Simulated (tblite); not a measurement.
C₆H₁₁ClOS.
SMILES with atom numbers: `[CH2:1]=[C:2]([Cl:3])[O:4][C@H:5]([CH3:6])[S:7][CH2:8][CH3:9]` (hydrogens: H10, H11 on C1; H12 on C5; H13, H14, H15 on C6; H16, H17 on C8; H18, H19, H20 on C9)

Structure optimised with GFN2-xTB, isolated species.

List the bond lengths, angles and torsions at this level.

```tsv
bond	length (bohr)
C1=C2	2.501
C2–Cl3	3.320
C2–O4	2.526
O4–C5	2.667
C5–C6	2.865
C5–S7	3.482
S7–C8	3.457
C8–C9	2.866
C1–H10	2.026
C1–H11	2.029
C5–H12	2.068
C6–H13, C6–H14, C6–H15	2.053
C8–H16	2.059
C8–H17	2.059
C9–H18, C9–H19, C9–H20	2.056
```

Bonds in one row agree within 0.02 bohr and their mean is given. A selection of angles:
```tsv
angle	degrees
C1–C2–Cl3	119.8
C1–C2–O4	123.5
Cl3–C2–O4	116.4
C2–O4–C5	121.0
O4–C5–C6	108.2
O4–C5–S7	110.6
C6–C5–S7	108.8
C5–S7–C8	101.7
S7–C8–C9	113.1
```

Torsions: C1–C2–O4–C5 -142° (anticlinal); C2–O4–C5–C6 -155° (antiperiplanar); O4–C5–S7–C8 -81° (synclinal); C5–S7–C8–C9 -74° (synclinal).

The 3 C–C bonds span 1.323 Å (C1=C2, drawn double) to 1.516 Å (C8–C9, drawn single), a spread of 0.193 Å. Of the pairs four or more bonds apart, Cl3···H12 is among the closest relative to their van der Waals radii: 2.51 Å, 85 % of the sum of Bondi's values. O4 (ether oxygen) is bent (angle 121.0°). The C–O distances run from 1.337 Å (C2–O4, drawn single) to 1.411 Å (O4–C5, drawn single), a spread of 0.074 Å.

Point group: C1 (no symmetry element, even within 0.4 Å). Its GFN2-xTB frequencies are all real (lowest 27 cm⁻¹). One conformer, not necessarily the lowest. 3 starts were optimised and ended at 0.00, 0.94 and 2.62 kcal/mol (GFN2-xTB); the lowest of these is shown.

Hardware: one thread of an Intel Xeon at 2.50 GHz, on a shared host. Cost: 5.8 s wall, 5.0 s CPU. These figures are those of the optimisation.

The numbers are calculated, not measured.
